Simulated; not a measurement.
The numbers below are computed, except where a source is named.
All-electron atom: Ag2+ in [Kr] 4d9 (the NIST ground configuration).

Code: a radial shooting solver on a logarithmic mesh with Libxc functionals. Model: scalar-relativistic Kohn-Sham, MS2 meta-GGA, spin-polarised, spherical densities, finite nucleus; open shells are filled with parallel spins first (spin-orbit coupling, left out, can overturn this in heavy ions); meta-GGA in the generalised Kohn-Sham scheme; Fermi nuclear charge, rms radius 4.5454 fm.

Energy parts (hartree):
total: -5314.77154
kinetic: 5521.56818
electron-nucleus: -12810.16724
Hartree: 2122.10369
exchange-correlation: -148.27617

Orbitals (lengths in bohr, moments of r in powers of bohr; <r^-3> diverges for s and p1/2; r(90%) holds 90 % of the orbital's charge):
orbital	occ.	eigenvalue (hartree)	r(90%)	<r^-3>
1s up	1	-932.7549	0.0558	-
1s down	1	-932.7547	0.0558	-
2s up	1	-138.2941	0.208	-
2s down	1	-138.2890	0.208	-
2p up	3	-123.9542	0.192	3774
2p down	3	-123.9497	0.192	3775
3s up	1	-26.20696	0.541	-
3s down	1	-26.20591	0.541	-
3p up	3	-21.45960	0.552	674.2
3p down	3	-21.45683	0.552	674.1
3d up	5	-14.04207	0.547	91.99
3d down	5	-14.03527	0.547	91.97
4s up	1	-4.41115	1.32	-
4s down	1	-4.37672	1.32	-
4p up	3	-3.03658	1.47	109.1
4p down	3	-3.00139	1.47	109.4
4d up	5	-1.07575	2.05	9.304
4d down	4	-1.04385	2.07	9.244

The highest occupied level is 4d down at -28.405 eV. For comparison, the ionisation energy in NIST's Atomic Spectra Database is 34.8 eV (semi-empirical). In exact Kohn-Sham theory the highest level is minus the ionisation energy, but local and semilocal functionals leave it too shallow, through self-interaction and a potential that decays too fast; potentials with the right tail come closer. The spin density at the nucleus is -1.0860 e/bohr^3 (1s -0.0564, 2s -0.6003, 3s 0.2837, 4s -0.7130).

Timing: the run behind this needed 0.21 s of wall time on one thread of Arm Neoverse N1. The host was shared with other jobs, which can slow a run.
